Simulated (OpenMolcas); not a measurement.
# Yb4+: effect of the IPEA shift

```yaml
Program: OpenMolcas 26.06
Basis: ANO-RCC-VTZP [8s7p5d3f2g1h]
Scalar_Hamiltonian: DKH2, point nucleus
Active_space: 12 electrons in 7 orbitals (4f)
State_averaging: 2S+1 = 3 even, 21 roots; 2S+1 = 1 even, 28 roots (27 in the spin-orbit step)
Spin-orbit_coupling: RASSI with atomic mean-field integrals over the reference wave functions, term energies averaged over their components
```

Methods on the same reference wave functions:
A. CASSCF
B. SS-CASPT2, IPEA 0 Eh, imaginary shift 0.1 Eh (closed shells correlated: 5s 5p)
C. SS-CASPT2, IPEA 0.25 Eh, imaginary shift 0.1 Eh (closed shells correlated: 5s 5p)

Energies in cm⁻¹ above 4f¹² ³H₆, the measured ground level; measured values from the list in Tchang-Brillet, Wyart, Meftah and Ait Mammar, Atoms 6, 52 (2018).

```csv
Level,A,B,C,Measured
4f¹² ³H₆,0.0,0.0,0.0,0.0
4f¹² ³F₄ [55 %],7311,6410,6470,
4f¹² ³H₅,9630,9650,9650,9580
4f¹² ³H₄ [57 %],15132,14670,14700,14405
4f¹² ³F₃,18241,16760,16900,16372
4f¹² ³F₂,19563,17730,17870,16877
4f¹² ¹G₄ [56 %],24937,24720,24690,24193
4f¹² ¹I₆,45231,42700,42640,39038
4f¹² ³P₁,49817,44990,45280,41081
4f¹² ³P₂ [64 %],50891,46630,46850,43120
4f¹² ³P₀,51368,46540,46840,39792
```

Deviations, from unrounded energies. A percentage is the sum of absolute deviations over the sum of measured energies, with the sign that they share, or ± where signs differ.

```json
{"Against measurement": "mean absolute deviation (cm-1)", "Levels": "9", "A": "4500", "B": "2200", "C": "2300"}
{"Against measurement": "fine structure of the ground term (%)", "Levels": "2", "A": "+3.2", "B": "+1.4", "C": "+1.5"}
{"Against measurement": "other terms of the ground configuration (%)", "Levels": "7", "A": "+18.0", "B": "+8.9", "C": "+9.3"}
```

B, C lie about equally close to measurement and A furthest from it. The largest miss of B in the table is 4f¹² ³P₀, by +6700 cm-1. The ranking rests on the paired levels alone, and a cruder setting can come out closer through cancelling errors.

Between B and C the level of the table that moves most is 4f¹² ³P₀, by 300 cm-1 (lowest in B, highest in C).

The mean deviations of B to C differ by less than CASPT2's widest spread within a term (1500 cm-1), so their order carries little weight.

From A to B the spin-free energies of the other terms of 4f¹² shown, above ³H, scale by factors of 0.83 to 0.99.

The lowest spin-free term lies below A's lowest term by 0.838 hartree in B, 0.834 hartree in C.

The pairing of single computed levels and their measured partners. Energies are in cm⁻¹, with the miss, computed minus measured, in parentheses; the term weight is the lowest over the columns.

```csv
Level,Measured,A,B,C,Term weight %,Paired by,Pair
4f¹² ³P₁,41081,49817 (+8736),44990 (+3909),45280 (+4199),100,name (listed term from a fit),firm
4f¹² ³P₀,39792,51368 (+11576),46540 (+6748),46840 (+7048),100,name (listed term from a fit),firm
```

"Name" means that the configuration has one term of that name, and list and calculation one level of it with that J. These measured values were read from a digital text, not a scan. As paired, the computed order differs from the listed one for the levels of 4f¹² ³P. The spin-orbit step lacks a higher ¹S term of 4f¹², which would mix with 4f¹² ³P₀ and lower it. The pairing is firm, so the calculation misses by these amounts.

CASPT2 breaks the degeneracy within a term, and the mean is taken; among the terms shown or strongly mixed into the levels shown the widest spread is 1500 cm-1 (4f¹² ¹I, B). Some high roots are left out of the spin-orbit mixing, which shifts the levels that they would mix with. The CASPT2 spread within a term exceeds the gap to the next term for 4f¹² ¹I and 4f¹² ³P, so the order of their levels is uncertain (concerns B). Some firmly paired levels miss their measured energy by over 15 % even with CASPT2 (concerns B, C). Computed and measured levels are paired by configuration, term and J, however far they differ. A level stays unpaired where the measured list used here lacks it, where its name finds no single partner or where under 55 % of it is one term. A level without a partner can miss by more than the paired ones, and the real levels can be mixed otherwise than the computed ones. Only configurations of the active space appear. The table leaves out levels that lie high or whose names do not pair safely across all columns.

The term weight is that of the spin-free term in the level, not the purity of its configuration. A share in square brackets marks a mixed level and gives the weight of the term that names it, the lowest over the columns.

Timing: 3 timed runs behind this took 12 to 36 s of wall time each, on one thread (processor not recorded). Launch command: `OMP_NUM_THREADS=1 MOLCAS_MEM=2252 MOLCAS_PROJECT=a pymolcas a.inp > a.log`.
